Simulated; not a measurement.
Geometry (Å), basis def2-TZVP:
```xyz
1

Tm     0.00000     0.00000     0.00000
```

Output of a run of the program:

```
Functional definition: wB97X
integrals: 0.05 GiB planned
775 factors; their error is unknown
integrals: 0.09 GiB planned
102 factors; integrals over basis functions are off by at most 3.3e-4 eV
mean field: 0.60 GiB planned
mean field evaluation 1: about -29532.2788 eV, gradient 8.5e1 eV
mean field evaluation 2: about -27172.0061 eV, gradient 9.4e2 eV
mean field evaluation 4: about -29339.0617 eV, gradient 3.7e2 eV
mean field evaluation 8: about -29535.3106 eV, gradient 5.9e1 eV
mean field evaluation 16: about -29541.9331 eV, gradient 4.0e0 eV
mean field evaluation 32: about -29542.0519 eV, gradient 2.4e-4 eV
mean field evaluation 64: about -29542.0159 eV, gradient 1.3e0 eV
mean field evaluation 96: about -29542.0517 eV, gradient 3.2e-2 eV
mean field evaluation 128: about -29542.0517 eV, gradient 4.9e-2 eV
mean field evaluation 160: about -29544.1035 eV, gradient 4.3e0 eV
mean field evaluation 192: about -29419.3696 eV, gradient 2.6e2 eV
mean field evaluation 224: about -29544.4032 eV, gradient 1.2e0 eV
mean field evaluation 256: about -29538.7714 eV, gradient 1.8e1 eV
mean field evaluation 288: about -29540.9850 eV, gradient 1.8e1 eV
mean field evaluation 320: about -29540.9984 eV, gradient 2.2e0 eV
mean field evaluation 352: about -29539.9167 eV, gradient 1.8e1 eV
mean field evaluation 384: about -29540.5775 eV, gradient 2.8e-1 eV
mean field evaluation 416: about -29543.3212 eV, gradient 3.6e0 eV
mean field evaluation 448: about -29542.0515 eV, gradient 9.8e-3 eV
mean field evaluation 480: about -29544.2817 eV, gradient 3.4e0 eV
mean field evaluation 512: about -29542.0457 eV, gradient 2.6e-5 eV
mean field evaluation 544: about -29542.0477 eV, gradient 2.9e-1 eV
mean field evaluation 576: about -29544.2452 eV, gradient 3.8e-1 eV
mean field -29544.50965125 eV, -1085.7407036954 hartree, gradient 4.4e-6 eV, S^2 0.750691; 32 other end points of the search recorded, 0 dependent functions left out
reference -29544.50962830 eV, -1085.7407028523 hartree; 21, 20 occupied and 75, 76 virtual orbitals, 775 factors
Total energy: -29544.50962830 eV, -1085.7407028523 hartree
```

Problem. Write an input that produces this run.

Solution. This is not unique; one that fits is 
Input:
```yaml
crystal:
  periodic: [false, false, false]
  atoms:
    - {symbol: Tm, position_ang: [0.00000000, 0.00000000, 0.00000000]}
basis:
  gaussian:
    orbitals: def2-TZVP
hamiltonian:
  xc: {name: wB97X}
magnetization: {spin_polarized: true, initial_magnetization: 1}
scf: {lower_state_search: full}
```
